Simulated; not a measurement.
`O[SiH2][SiH]([SiH3])S` + `OC1=NC1` → `O[SiH2]C1=NC1` + `O[SiH]([SiH3])S`  (formal exchange of groups at the Si–Si bond)

Program: an electronic-structure code. Geometries: PBE0-D4/def2-TZVP. ΔE: electronic, gas phase. CCSD(T)/CBS adds triple-zeta CCSD(T) − MP2 to the extrapolated MP2 energy (def2 sets, frozen cores). DFT in def2-TZVPP. B3LYP here is the variant with VWN-RPA as its local correlation; programs differ in this. One conformer a species, not always the lowest.

```json
{"level": "PBE-D4", "ΔE (kJ/mol)": "-113.9", "difference from CCSD(T)/CBS": "39.5"}
{"level": "r2SCAN-D4", "ΔE (kJ/mol)": "-134.2", "difference from CCSD(T)/CBS": "19.2"}
{"level": "PBE0-D4", "ΔE (kJ/mol)": "-121.6", "difference from CCSD(T)/CBS": "31.8"}
{"level": "ωB97X-V", "ΔE (kJ/mol)": "-139.2", "difference from CCSD(T)/CBS": "14.2"}
{"level": "ωB97M-V", "ΔE (kJ/mol)": "-147.7", "difference from CCSD(T)/CBS": "5.7"}
{"level": "PBE", "ΔE (kJ/mol)": "-116.9", "difference from CCSD(T)/CBS": "36.5"}
{"level": "r2SCAN", "ΔE (kJ/mol)": "-135.1", "difference from CCSD(T)/CBS": "18.3"}
{"level": "PBE0", "ΔE (kJ/mol)": "-124.5", "difference from CCSD(T)/CBS": "28.9"}
{"level": "B3LYP", "ΔE (kJ/mol)": "-143.7", "difference from CCSD(T)/CBS": "9.7"}
{"level": "HF/def2-TZVPP", "ΔE (kJ/mol)": "-162.1", "difference from CCSD(T)/CBS": "-8.7"}
{"level": "MP2/def2-TZVPP", "ΔE (kJ/mol)": "-157.4", "difference from CCSD(T)/CBS": "-4.0"}
{"level": "SCS-MP2/def2-TZVPP", "ΔE (kJ/mol)": "-160.1", "difference from CCSD(T)/CBS": "-6.7"}
{"level": "CCSD(T)/def2-TZVPP", "ΔE (kJ/mol)": "-148.7", "difference from CCSD(T)/CBS": "4.7"}
{"level": "HF/def2-QZVPP", "ΔE (kJ/mol)": "-164.8", "difference from CCSD(T)/CBS": "-11.4"}
{"level": "MP2/def2-QZVPP", "ΔE (kJ/mol)": "-161.0", "difference from CCSD(T)/CBS": "-7.6"}
{"level": "SCS-MP2/def2-QZVPP", "ΔE (kJ/mol)": "-163.7", "difference from CCSD(T)/CBS": "-10.3"}
{"level": "CCSD(T)/CBS", "ΔE (kJ/mol)": "-153.4", "difference from CCSD(T)/CBS": "0"}
```

Largest T1 diagnostic among the species: 0.013.

The D4 term adds +5.0 kJ/mol with B3LYP and +2.9 kJ/mol with PBE0; it sums over pairs of atoms, weighted by their polarisabilities, and B3LYP, whose exchange is more repulsive, gets the larger term. From PBE to PBE0 (25 % exact exchange), in def2-TZVPP and without D4, ΔE moves by −7.6 kJ/mol.

CCSD(T)/CBS has its own doubt, a few kJ/mol and more with outer-core shells, so smaller differences from it don't rank the levels.

Wall-clock times of runs on species here (7 to 13 atoms): PBE-D4/def2-TZVPP single point (4 runs), 1.7 to 4.1 s each; r2SCAN-D4/def2-TZVPP single point (4 runs), 3.1 to 8 s each; wB97X-V/def2-TZVPP single point (4 runs), 5.5 to 15 s each; wB97M-V/def2-TZVPP single point (4 runs), 7 to 21 s each; PBE0-D4/def2-TZVP relaxation (4 runs), 12 to 68 s each; CCSD(T)/def2-TZVPP single point (4 runs), 28 s to 16 min each. They ran on 2 to 4 threads of AMD EPYC 9B14 or Arm Neoverse V1. The hosts were shared, and the program was a development build.
